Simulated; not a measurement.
Input:

Input:
```yaml
crystal:
  periodic: [false, false, false]
  atoms:
    - {symbol: Cd, position_ang: [-0.00000000, -0.00000000, -1.36031263]}
    - {symbol: I, position_ang: [0.00000000, 0.00000000, 1.23198125]}
basis:
  gaussian:
    orbitals: def2-TZVP
hamiltonian:
  xc: {name: HF}
total_charge: 1
relax: {f_tol: 0.003, max_steps: 100}
```

Q: Predict the final energy.

A: -463.29893 Eh (HF/def2-TZVP). The basis has 90 functions.
